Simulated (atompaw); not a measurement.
**Se PAW (atompaw): all-electron and pseudo phase curves**

* Element: Se
* Generator: atompaw 4.2.0.5
* Type: PAW
* Functional: PBEsol
* Relativity: scalar-relativistic
* Frozen core: [Ne]
* Valence charge: 24
* Reference configuration: 3s2 3p6 3d10 4s1.75 4p4.25
* Partial waves: 3s (bound): rc 0.80 bohr; 4s (bound): rc 1.05 bohr; 3p (bound): rc 1.00 bohr; 4p (bound): rc 1.05 bohr; 3d (bound): rc 0.85 bohr; 3d channel at 0.1 Ry: rc 0.85 bohr
* Local potential: ultrasoft scheme with l = 3 at 0 Ry, radius 0.80 bohr
* Core correction: smooth core density matched at 0.95 bohr
* Augmentation charge: besselshape compensation charge, radius 0.85 bohr; PAW radius 1.05 bohr; waves and projectors: custom polynom vanderbiltortho

The phase is arctan(r·u′/u) with u = r·R(r), unwrapped; energies in Ry, scanned from -18 to 5 Ry. A pole is an energy at which the radial function vanishes at the test radius. The pseudo phase is shifted by a multiple of π to meet the all-electron one at the reference energy, and phase errors are pseudo minus all-electron; the curves can meet again beyond the range given. Levels narrower than the energy grid can be missing from the lists of poles.

```tsv
channel	radius (bohr)	reference energy (Ry)	poles, all-electron	poles, pseudo	unbroken range about the reference energy with phases within 0.05 rad	phase error 1 Ry above the reference energy (rad)
s	1.05	-1.29	-14.35	-14.35	the whole range	-0.000
p	1.05	-0.49	-9.65	-9.66	the whole range	-0.000
d	1.05	-3.93	-2.06	-2.06	the whole range	+0.000
```

Phases in the s channel:

```tsv
E (Ry)	all-electron	pseudo
-18.00	0.942	0.941
-17.04	0.320	0.318
-16.08	-1.050	-1.050
-15.12	-1.456	-1.456
-14.16	-1.590	-1.590
-13.20	-1.657	-1.658
-12.24	-1.700	-1.701
-11.28	-1.733	-1.733
-10.32	-1.759	-1.759
-9.36	-1.783	-1.783
-8.40	-1.805	-1.805
-7.44	-1.827	-1.828
-6.48	-1.850	-1.851
-5.52	-1.875	-1.875
-4.56	-1.903	-1.903
-3.60	-1.934	-1.934
-2.64	-1.970	-1.970
-1.68	-2.013	-2.013
-0.72	-2.066	-2.066
0.24	-2.132	-2.132
1.20	-2.218	-2.218
2.16	-2.333	-2.334
3.12	-2.489	-2.494
4.08	-2.705	-2.714
```

Cost: the atompaw run behind this took 15 s on one thread (processor not recorded).
